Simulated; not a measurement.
Ionisation ladder of thorium, from Th I to Th XXII. Each ion is in the ground configuration listed by NIST, and IE = E(next ion) - E(this ion). Method: scalar-relativistic Kohn-Sham, PBE, spin-unpolarised, spherical densities, point nucleus; computed with a radial shooting solver on a logarithmic mesh with Libxc functionals.

species        configuration  IE, Delta-SCF (eV)  -e(HOMO) (eV)  HOMO  <r> HOMO (bohr)  IE, NIST (eV)       kind  error (eV)
Th I            [Rn] 6d2 7s2               6.201          3.085    6d             3.15          6.307       exp.      -0.105
Th II           [Rn] 6d1 7s2              12.003          9.522    6d             2.85           12.1       exp.      -0.097
Th III          [Rn] 5f1 6d1              17.547         13.696    5f             1.65          18.32  semi-emp.      -0.773
Th IV               [Rn] 5f1              29.287         22.693    5f             1.58          28.65       exp.      +0.639
Th V                    [Rn]              61.006         55.047    6p             1.81             58     theory      +3.006
Th VI               [Hg] 6p5              73.264         67.109    6p             1.77             69     theory      +4.164
Th VII              [Hg] 6p4              85.901         79.571    6p             1.73             82     theory      +3.901
Th VIII             [Hg] 6p3              98.877         92.391    6p             1.69             95     theory      +3.877
Th IX               [Hg] 6p2              112.16         105.53    6p             1.66            118     theory        -5.8
Th X                [Hg] 6p1              125.74         118.97    6p             1.63            133     theory        -7.3
Th XI                   [Hg]              169.16         161.28    6s             1.40            165     theory        +4.2
Th XII    [Xe] 4f14 5d10 6s1              185.27         177.25    6s             1.38            181     theory        +4.3
Th XIII       [Xe] 4f14 5d10              265.73         253.71    5d            0.896            262     theory        +3.7
Th XIV         [Xe] 4f14 5d9              290.40         278.15    5d            0.884            285     theory        +5.4
Th XV          [Xe] 4f14 5d8              315.56         303.08    5d            0.873            310     theory        +5.6
Th XVI         [Xe] 4f14 5d7              341.19         328.49    5d            0.862            336     theory        +5.2
Th XVII        [Xe] 4f14 5d6              367.26         354.36    5d            0.851            362     theory        +5.3
Th XVIII       [Xe] 4f14 5d5              393.76         380.66    5d            0.841            389     theory        +4.8
Th XIX         [Xe] 4f14 5d4              420.69         407.40    5d            0.832            424     theory        -3.3
Th XX          [Xe] 4f14 5d3              448.01         434.54    5d            0.822            451     theory        -3.0
Th XXI         [Xe] 4f14 5d2              475.72         462.07    5d            0.813            480     theory        -4.3
Th XXII        [Xe] 4f14 5d1              503.80         489.98    5d            0.805            508     theory        -4.2

Reference values: NIST Atomic Spectra Database (exp. = measured, semi-emp. = semi-empirical, theory = theoretical value adopted there). Errors are taken from the NIST values before rounding. The ionisation energy per charge of the ion left behind rises most, in proportion, at Th V ([Rn]), from 7.322 to 12.201 eV. Against the entries that are not theoretical the mean signed error is -1.1 % and the largest -4.2 %. Spin polarisation and multiplet splitting are left out, so open shells lie too high by an amount that depends on their filling. Spin-orbit splitting is averaged out at the scalar-relativistic level.

Beside tabulated values, note that spin-unpolarised runs miss the spin-polarisation part of the exchange energy of open shells, and scalar-relativistic runs lack spin-orbit coupling.

Run times: 23 timed runs behind this needed 0.17 to 0.21 s of wall time each (median 0.18 s), on one thread (processor not recorded).
